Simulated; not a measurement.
One start relaxed at several levels (unnamed code in def2-TZVP; the program runs unrestricted): [H9Si5]+, multiplicity 3.

```xyz
14

Si     0.1124     2.0291     0.3224
Si     1.9711     0.5909     0.4509
Si     0.9746    -1.5847     0.3815
Si    -1.2714    -1.3906    -0.3785
Si    -1.8067     0.8718    -0.5832
H      0.1163     3.4466     0.6805
H      2.7735     0.9058     1.7069
H      2.8248     0.9255    -0.6953
H      1.7585    -2.4165    -0.5791
H      1.0687    -2.2094     1.6427
H     -1.5038    -2.0115    -1.6652
H     -2.1631    -2.0058     0.5887
H     -1.8667     1.3997    -1.9942
H     -2.9882     1.4490     0.1218
```
Charge +1, spin multiplicity 3.

Bonds are judged by distance (1.2 times the sum of covalent radii, 1.32 for bridging hydrogen, 1.5 where pieces are held stiffly; atoms across a flat four-ring of two O, N, S or halogen bridges, and doubly bridged s-block atoms, are not joined).

The multiplicity alone is fixed; the levels may sit in different spatial states.

```
level                                                        first stationary point  lowering from it (kcal/mol)  final structure  point group  Si–Si bonds (Å)  Si–H bonds (Å)  lowest mode (cm⁻¹)  rough cost (core-s, shared machine)
------------  ---------------------------------------------------------------------  ---------------------------  ---------------  -----------  ---------------  --------------  ------------------  -----------------------------------
PBE                                                                         minimum                          0.0       same bonds           Cs   2.357 to 2.421  1.492 to 1.501                  26                                 1000
r2SCAN        very flat minimum (lowest mode 2i cm⁻¹; its symmetry is not resolved)                          0.0       same bonds           C1   2.353 to 2.438  1.481 to 1.488                  2i                                 2000
B3LYP (VWN5)   very flat minimum (lowest mode 8 cm⁻¹; its symmetry is not resolved)                          0.0       same bonds           C1   2.365 to 2.504  1.478 to 1.488                   8                                 2000
PBE0          very flat minimum (lowest mode 6i cm⁻¹; its symmetry is not resolved)                          0.0       same bonds           C1   2.352 to 2.464  1.482 to 1.489                  6i                                 2000
```

At the end point <S²> = 2.01.
PBE, PBE0: At this level the state lies 38.5 kcal/mol above the end found at multiplicity 1.
r2SCAN: At this level the state lies 36.8 kcal/mol above the end found at multiplicity 1.
B3LYP (VWN5): At this level the state lies 37.5 kcal/mol above the end found at multiplicity 1.
